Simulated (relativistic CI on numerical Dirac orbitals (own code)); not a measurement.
**One change at a time: Bh LXXIX**

Base calculation: Dirac-Coulomb-Breit CI, separate exchange-only KLI orbitals for each configuration, model QED, unscaled Slater integrals.

Configuration list (outside the closed core [Ar]): 3d10 4s, 3d10 4p, 3d10 4d, 3d10 4f, 3d10 5s, 3d10 5p, 3d10 5d, 3d10 5f, 3d10 5g, 3d9 4s2, 3d9 4p2, 3d8 4s 4p2, 3d10 6s, 3d9 4p 4d, 3d9 4s 4p, 3d10 6p. Levels of other configurations are missing.

Variants: (1) Breit term removed; (2) configuration mixing switched off. Shifts of the energy above 3d10 4s 2S_1/2, in eV, for the lowest level and the first level of each name with at least 55 % of one term (blank where a level changes its place among those of its configuration and J or its character, or is not in the variant):

```
            Level     Base   Δ(1)   Δ(2)
   3d10 4s 2S_1/2     0.00   0.00   0.00
  3d10 4p 2P°_1/2   193.17  -5.05  +0.32
  3d10 4p 2P°_3/2   942.67  +2.01  +0.06
   3d10 4d 2D_3/2  1209.55  +3.18  -0.11
   3d10 4d 2D_5/2  1350.17  +5.37  -0.15
  3d10 4f 2F°_5/2  1622.33  +6.49  -0.12
  3d10 4f 2F°_7/2  1667.06  +8.04  -0.13
   3d10 5s 2S_1/2  2848.92  +5.22  -0.24
  3d10 5p 2P°_1/2  2943.51  +2.73  -0.15
  3d10 5p 2P°_3/2  3301.53  +5.81  -0.11
   3d10 5d 2D_3/2  3431.15  +6.44  -0.23
   3d10 5d 2D_5/2  3500.71  +7.60  -0.19
  3d10 5f 2F°_5/2  3623.26  +8.23  -0.20
   3d9 4s2 2D_5/2  3634.94  +3.20  +1.79
  3d10 5f 2F°_7/2  3647.91  +8.87  -0.18
   3d10 5g 2G_7/2  3715.99  +9.29  -0.17
   3d10 5g 2G_9/2  3727.43  +9.46  -0.17
   3d9 4s2 2D_3/2  4017.57  +9.21  +1.78
3d9 4s 4p 4F°_3/2  4186.94  +3.88  +0.09
   3d10 6s 2S_1/2  4279.05  +7.19  -0.23
  3d10 6p 2P°_1/2  4331.68  +5.83  -0.10
  3d10 6p 2P°_3/2  4530.23  +7.45  -0.10
```

At this charge energies of transitions that change n are usually good to better than 1 %, and those within a shell (Δn = 0) to a few per cent.

Ionisation energy from the two ground configurations alone: base 7144.52 eV; Breit term removed 7154.08 eV. The NIST ASD value (theoretical) is 7140 eV.

LS names give the leading component of a level, which can be under half, so a name can repeat, a term be missing and a line seem to break the LS rules.

Cost: 3 timed runs behind this took 0.79 to 1.3 s of wall time each, on one thread (processor not recorded).
